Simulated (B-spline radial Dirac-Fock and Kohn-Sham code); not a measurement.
Levels of muonic ²⁰⁹Bi

Nucleus: ²⁰⁹Bi, uniformly charged sphere, rms radius 5.5211 fm (measured, Angeli and Marinova 2013).

Input file task.json (cfg lists n, l and occupation; rrms is the nuclear radius in fm):

```json
{"items": [{
  "Z": 83,
  "q": 0,
  "cfg": [[1, 0, 2], [2, 0, 2], [2, 1, 6], [3, 0, 2], [3, 1, 6], [3, 2, 10], [4, 0, 2], [4, 1, 6], [4, 2, 10], [4, 3, 14], [5, 0, 2], [5, 1, 6], [5, 2, 10], [6, 0, 2], [6, 1, 3]],
  "A": 209,
  "rrms": 5.5211,
  "do": "muonic",
  "nuclei": [[209, 208.980399, 5.5211, "measured", "sphere"]]
}]}
```

Launch: `python xray2_run.py task.json out`

Calculated with an atomic code on a B-spline grid, using the Dirac equation of a negative muon with reduced mass in the field of a spherical finite nucleus, with the Uehling potential to all orders; nuclear polarisation, deformation, hyperfine structure, self-energy, higher-order vacuum polarisation, relativistic recoil and electron screening are left out.

| level | binding (keV) | point nucleus, no QED (keV) | vacuum polarisation (keV) | ⟨r⟩ (fm) |
| --- | --- | --- | --- | --- |
| 1s1/2 | 10730 | 21570 | 67.544 | 8.2 |
| 2s1/2 | 3662 | 5539 | 19.594 | 24.2 |
| 2p1/2 | 4931 | 5539 | 33.246 | 15.2 |
| 2p3/2 | 4742 | 4959 | 30.683 | 15.9 |
| 3s1/2 | 1799 | 2394 | 7.651 | 49.5 |
| 3p1/2 | 2191 | 2394 | 11.080 | 37.8 |
| 3p3/2 | 2143 | 2221 | 10.554 | 38.7 |
| 3d3/2 | 2228 | 2221 | 10.891 | 30.8 |
| 3d5/2 | 2183 | 2175 | 10.195 | 31.8 |
| 4d3/2 | 1249 | 1247 | 4.721 | 62.3 |
| 4d5/2 | 1231 | 1227 | 4.459 | 63.4 |
| 4f5/2 | 1231 | 1227 | 3.913 | 54.1 |
| 4f7/2 | 1221 | 1218 | 3.799 | 54.8 |

**Question.** By how much does the finite nuclear size lower the 1s binding energy?

**Answer.** By 10910 keV, 50.57 % of the point-nucleus value (point value plus vacuum polarisation less the binding energy). The 1s orbit has ⟨r⟩ = 8.2 fm.
